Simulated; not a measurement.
Question: Neutral tennessine, configuration [Rn] 5f14 6d10 7s2 7p4 7d1 (a chosen configuration; the ground configuration is not known). All-electron calculation, Dirac Kohn-Sham, exchange-only B88, spin-unpolarised, spherical densities, finite nucleus; open shells fill j = l - 1/2 first; Fermi nuclear charge, rms radius 6.13 fm (estimated from 0.836 A^(1/3) + 0.57 fm). Program: a radial shooting solver on a logarithmic mesh with Libxc functionals. Some entries of the table are withheld. Estimate them.

orbital,occ.,eigenvalue (eV),r(max) (bohr)
1s1/2,2,-216217.5,0.004635
2s1/2,2,-44946.45,0.03164
2p1/2,2,-44040.37,0.01977
2p3/2,4,-30011.16,0.03280
3s1/2,2,-12180.27,0.09198
3p1/2,2,-11687.25,0.08293
3p3/2,4,-8268.306,0.1080
3d3/2,4,-7447.320,0.08126
3d5/2,6,-6899.459,0.08720
4s1/2,2,-3568.291,0.2042
4p1/2,2,-3315.131,0.1978
4p3/2,4,-2326.423,0.2432
4d3/2,4,-1922.810,0.2292
4d5/2,6,-1771.757,0.2404
4f5/2,6,(1),0.1952
4f7/2,8,(2),0.1999
5s1/2,2,-976.8831,0.4047
5p1/2,2,-859.1915,0.4061
5p3/2,4,-566.6088,0.4896
5d3/2,4,-392.6973,0.5022
5d5/2,6,-352.7677,0.5246
6s1/2,2,-205.2185,0.7867
6p1/2,2,-159.5644,0.8167
5f5/2,6,-144.5622,0.5516
5f7/2,8,-135.4146,0.5632
6p3/2,4,-91.2113,1.003
6d3/2,4,-36.3623,1.149
6d5/2,6,-30.1271,1.214
7s1/2,2,-26.3165,1.686
7p1/2,2,(3),1.889
7p3/2,2,(4),2.536
7d3/2,1,-0.4144,6.214
7d5/2,0,-0.3558,7.268

Answer: 
(1) 4f5/2 eigenvalue (eV): -1244.050
(2) 4f7/2 eigenvalue (eV): -1198.961
(3) 7p1/2 eigenvalue (eV): -14.8284
(4) 7p3/2 eigenvalue (eV): -6.7867

Time and hardware: the calculation behind this took 0.3 s of wall time on one thread (processor not recorded).
